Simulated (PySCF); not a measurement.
C2H10Al2O4, singlet, geometry from GFN2-xTB (such geometries of metal compounds can be far from the true shape); B3LYP/STO-3G run with PySCF.

PySCF was given this input:
```python
from pyscf import gto, scf, dft

mol = gto.M(
    atom='''
Al    1.278617   -0.104789   -0.008792
Al   -1.278480    0.104846    0.020377
C    -0.036702    1.755623   -0.319646
H     0.989161    1.906076    0.064857
H    -0.640180    2.518504    0.183715
H    -0.013126    2.022942   -1.376831
O     1.809059   -0.019051    1.549855
H     2.012348   -0.034767    2.470203
O     2.297930    0.028303   -1.294941
H     2.834845    0.052590   -2.069272
C     0.029347   -1.758685   -0.303148
H    -0.987132   -1.905231    0.106936
H     0.644632   -2.516651    0.193297
H    -0.019158   -2.036382   -1.356802
O    -1.771955    0.034498    1.591883
H    -1.953454    0.059285    2.516577
O    -2.327867   -0.040766   -1.239970
H    -2.882916   -0.072602   -2.001130
''',
    basis='sto-3g',
    charge=0,
    spin=0,
    verbose=4,
)

mf = dft.RKS(mol)
mf.xc = 'b3lyp'
mf.init_guess = '1e'
mf.kernel()
```

Problem. Write the output that PySCF gives for this input, abridged.

Solution. 
```
PySCF version 2.14.0

[INPUT] verbose = 4
[INPUT] num. atoms = 18
[INPUT] num. electrons = 80
[INPUT] charge = 0
[INPUT] spin (= nelec alpha-beta = 2S) = 0
[INPUT] symmetry False subgroup None
[INPUT] Mole.unit = angstrom
[INPUT] Symbol           X                Y                Z      unit          X                Y                Z       unit  Magmom
[INPUT]  1 Al     1.278617000000  -0.104789000000  -0.008792000000 AA    2.416235948213  -0.198022510867  -0.016614472087 Bohr   0.0
[INPUT]  2 Al    -1.278480000000   0.104846000000   0.020377000000 AA   -2.415977055734   0.198130225256   0.038506949240 Bohr   0.0
[INPUT]  3 C     -0.036702000000   1.755623000000  -0.319646000000 AA   -0.069356728224   3.317646647987  -0.604043396813 Bohr   0.0
[INPUT]  4 H      0.989161000000   1.906076000000   0.064857000000 AA    1.869243383101   3.601961612606   0.122561967261 Bohr   0.0
[INPUT]  5 H     -0.640180000000   2.518504000000   0.183715000000 AA   -1.209764870424   4.759282803622   0.347171034974 Bohr   0.0
[INPUT]  6 H     -0.013126000000   2.022942000000  -1.376831000000 AA   -0.024804545111   3.822806345880  -2.601833509811 Bohr   0.0
[INPUT]  7 O      1.809059000000  -0.019051000000   1.549855000000 AA    3.418626053180  -0.036001172399   2.928801482788 Bohr   0.0
[INPUT]  8 H      2.012348000000  -0.034767000000   2.470203000000 AA    3.802786587316  -0.065700108173   4.668007142079 Bohr   0.0
[INPUT]  9 O      2.297930000000   0.028303000000  -1.294941000000 AA    4.342458353422   0.053484918504  -2.447083837470 Bohr   0.0
[INPUT] 10 H      2.834845000000   0.052590000000  -2.069272000000 AA    5.357080655593   0.099380696891  -3.910357357231 Bohr   0.0
[INPUT] 11 C      0.029347000000  -1.758685000000  -0.303148000000 AA    0.055457792578  -3.323432989381  -0.572866695210 Bohr   0.0
[INPUT] 12 H     -0.987132000000  -1.905231000000   0.106936000000 AA   -1.865409128794  -3.600364794031   0.202079752856 Bohr   0.0
[INPUT] 13 H      0.644632000000  -2.516651000000   0.193297000000 AA    1.218177931131  -4.755781141113   0.365278390700 Bohr   0.0
[INPUT] 14 H     -0.019158000000  -2.036382000000  -1.356802000000 AA   -0.036203373094  -3.848204264994  -2.563984185262 Bohr   0.0
[INPUT] 15 O     -1.771955000000   0.034498000000   1.591883000000 AA   -3.348509655054   0.065191771845   3.008222892351 Bohr   0.0
[INPUT] 16 H     -1.953454000000   0.059285000000   2.516577000000 AA   -3.691493056936   0.112032413295   4.755641301380 Bohr   0.0
[INPUT] 17 O     -2.327867000000  -0.040766000000  -1.239970000000 AA   -4.399031084413  -0.077036575194  -2.343203702677 Bohr   0.0
[INPUT] 18 H     -2.882916000000  -0.072602000000  -2.001130000000 AA   -5.447921680127  -0.137197896096  -3.781587639651 Bohr   0.0

nuclear repulsion = 572.370997418828
number of shells = 38
number of NR pGTOs = 174
number of NR cGTOs = 58
basis = sto-3g
ecp = {}

******** <class 'pyscf.dft.rks.RKS'> ********
method = RKS
initial guess = 1e
damping factor = 0
level_shift factor = 0
DIIS = <class 'pyscf.scf.diis.CDIIS'>
diis_start_cycle = 1
diis_space = 8
diis_damp = 0
SCF conv_tol = 1e-09
SCF conv_tol_grad = None
SCF max_cycles = 50
direct_scf = True
direct_scf_tol = 1e-13
XC library pyscf.dft.libxc version 7.1.2
    S. Lehtola, C. Steigemann, M. J. T. Oliveira, and M. A. L. Marques,  SoftwareX 7, 1–5 (2018)
XC functionals = b3lyp
    P. J. Stephens, F. J. Devlin, C. F. Chabalowski, and M. J. Frisch,  J. Phys. Chem. 98, 11623 (1994)
radial grids:
    Treutler-Ahlrichs [JCP 102, 346 (1995); DOI:10.1063/1.469408] (M4) radial grids

becke partition: Becke, JCP 88, 2547 (1988); DOI:10.1063/1.454033
pruning grids: <function nwchem_prune>
grids dens level: 3
symmetrized grids: False
atomic radii adjust function: <function treutler_atomic_radii_adjust>
small_rho_cutoff = 0
Set gradient conv threshold to 3.16228e-05
Initial guess from hcore.
  HOMO = -19.2848771968112  LUMO = -18.953352066928  gap/eV = 9.02126
tot grids = 221008
init E= -825.736538751622
  HOMO = 0.331422936037474  LUMO = 0.688643720167216  gap/eV = 9.72047
cycle= 1 E= -807.900147888635  delta_E= 17.8  |g|= 6.83  |ddm|= 22.6
  HOMO = -0.012988391054972  LUMO = 0.0566646018818013  gap/eV = 1.89535
cycle= 2 E= -824.044724135002  delta_E= -16.1  |g|= 2.98  |ddm|= 22.7
  HOMO = 0.0405586748959934  LUMO = 0.328898013722475  gap/eV = 7.84611
cycle= 3 E= -818.645315485158  delta_E=  5.4  |g|= 3.64  |ddm|= 21.7
  HOMO = 0.0870079482892484  LUMO = 0.295863234759278  gap/eV = 5.68324
cycle= 4 E= -855.922625356089  delta_E= -37.3  |g|= 1.74  |ddm|= 16.1
  HOMO = 0.189226316346707  LUMO = 0.254731264609908  gap/eV = 1.78248
cycle= 5 E= -856.412348209043  delta_E= -0.49  |g|= 1.25  |ddm|= 3.37
  HOMO = 0.182469235041417  LUMO = 0.241804481397368  gap/eV = 1.61459
cycle= 6 E= -856.099018287459  delta_E= 0.313  |g|= 1.64  |ddm|= 0.856
  HOMO = 0.19736136014657  LUMO = 0.240281089937411  gap/eV = 1.16791
cycle= 7 E= -855.661795055343  delta_E= 0.437  |g|= 2.07  |ddm|= 0.717
  HOMO = 0.121622710775339  LUMO = 0.209885372237191  gap/eV = 2.40175
cycle= 8 E= -856.419742815435  delta_E= -0.758  |g|= 1.28  |ddm|= 1.55
  HOMO = 0.107807785828704  LUMO = 0.214187635002178  gap/eV = 2.89474
cycle= 9 E= -856.595418253097  delta_E= -0.176  |g|= 1.04  |ddm|= 0.432
  HOMO = 0.0266938836564284  LUMO = 0.169565193785834  gap/eV = 3.88773
cycle= 10 E= -856.7816281452  delta_E= -0.186  |g|= 0.752  |ddm|= 0.758
  HOMO = -0.03547413922458  LUMO = 0.181886964233311  gap/eV = 5.91470
cycle= 11 E= -856.941652055816  delta_E= -0.16  |g|= 0.308  |ddm|= 0.837
  HOMO = -0.0732310445412053  LUMO = 0.194826825202621  gap/eV = 7.29423
cycle= 12 E= -856.974158053378  delta_E= -0.0325  |g|= 0.0419  |ddm|= 0.522
  HOMO = -0.084106839161391  LUMO = 0.191727830863148  gap/eV = 7.50584
cycle= 13 E= -856.974734845718  delta_E= -0.000577  |g|= 0.00854  |ddm|= 0.0761
  HOMO = -0.0826266964526973  LUMO = 0.192501469490293  gap/eV = 7.48662
cycle= 14 E= -856.974759227483  delta_E= -2.44e-05  |g|= 0.00143  |ddm|= 0.0133
  HOMO = -0.0825559457211447  LUMO = 0.192475842823842  gap/eV = 7.48400
cycle= 15 E= -856.974759879839  delta_E= -6.52e-07  |g|= 0.000457  |ddm|= 0.00294
  HOMO = -0.0825575223100537  LUMO = 0.192451416130662  gap/eV = 7.48337
cycle= 16 E= -856.974759955006  delta_E= -7.52e-08  |g|= 5.28e-05  |ddm|= 0.00083
  HOMO = -0.0825608222720413  LUMO = 0.192450880461193  gap/eV = 7.48345
cycle= 17 E= -856.974759955962  delta_E= -9.55e-10  |g|= 2.32e-05  |ddm|= 0.000124
  HOMO = -0.0825613709822898  LUMO = 0.192452237821831  gap/eV = 7.48350
Extra cycle  E= -856.974759955926  delta_E= 3.59e-11  |g|= 2.59e-05  |ddm|= 7.54e-05
converged SCF energy = -856.974759955926
```
